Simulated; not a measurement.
**Question.** Predict a relaxed structure of Al(PH3)Et3 (C₆H₁₈AlP), charge 0, singlet, at r2SCAN-D4/def2-SVP.

**Answer.** 
```xyz
26

Al    0.407    0.285   -0.129
P    -1.646   -1.156    0.521
H    -2.780   -0.536    1.112
H    -1.498   -2.211    1.461
H    -2.334   -1.891   -0.480
C     1.763   -1.172   -0.117
C     1.524   -2.323   -1.102
H     1.874   -1.572    0.911
H     2.746   -0.707   -0.334
H     2.319   -3.090   -1.080
H     0.575   -2.855   -0.896
H     1.455   -1.963   -2.143
C     0.350    1.534    1.419
C     0.498    0.896    2.807
H    -0.578    2.138    1.379
H     1.162    2.276    1.273
H     0.494    1.634    3.630
H    -0.320    0.184    3.025
H     1.437    0.324    2.896
C    -0.269    0.930   -1.886
C    -1.566    1.749   -1.850
H    -0.382    0.074   -2.581
H     0.535    1.543   -2.341
H    -1.881    2.111   -2.845
H    -2.414    1.163   -1.449
H    -1.471    2.637   -1.201
```
Point group C3 (tolerance 0.1 Å). This is one stationary point.

Timing: the r2SCAN-D4/def2-SVP relaxation behind this (26 atoms in its input) took 43 s (wall time) on 4 threads of Intel Xeon Platinum 8259CL. The command was `dft run in.yaml --threads 4 --pin off --events-out ev --progress --plain --max-ram 6963MiB`. The host was shared, and the program was a development build.
